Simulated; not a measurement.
Species: Ge2+. Configuration: [Ar] 3d10 4s2.

Calculated with a radial shooting solver on a logarithmic mesh with Libxc functionals: scalar-relativistic Kohn-Sham, TASK exchange with Perdew-Wang LDA correlation, spin-unpolarised, spherical densities, finite nucleus; meta-GGA in the generalised Kohn-Sham scheme; Fermi nuclear charge, rms radius 4.0742 fm.

Energy parts (hartree):
total: -2097.66017
kinetic: 2135.05857
electron-nucleus: -5034.61444
Hartree: 880.54308
exchange-correlation: -78.64738

Orbitals (lengths in bohr, moments of r in powers of bohr; r(max) is where P^2 peaks):
orbital  occ.  eigenvalue (hartree)   r(max)
1s          2             -404.7568  0.03074
2s          2             -51.69026   0.1761
2p          6             -45.23532   0.1412
3s          2              -7.16185   0.5433
3p          6              -5.16069   0.5440
3d         10              -1.86176   0.5053
4s          2              -1.10073    1.681

The highest occupied level is 4s at -29.952 eV. The electron density at the nucleus is 3.21e+04 e/bohr^3 (large components only). Summed over all electrons, <r^2> = 19.48 bohr^2, which gives a Langevin (diamagnetic) susceptibility term of -15.4 x 10^-6 cm^3/mol. For comparison, the ionisation energy in NIST's Atomic Spectra Database is 34.058 eV (measured). In exact Kohn-Sham theory the highest level is minus the ionisation energy, but local and semilocal functionals leave it too shallow, through self-interaction and a potential that decays too fast; potentials with the right tail come closer. The density falls to 0.001 e/bohr^3 at r = 3.40 bohr.

Empty levels of this run are not shown, since the potential may be unsettled where no density lies.

Run time: the run behind this took 0.11 s of wall time on one thread (processor not recorded).
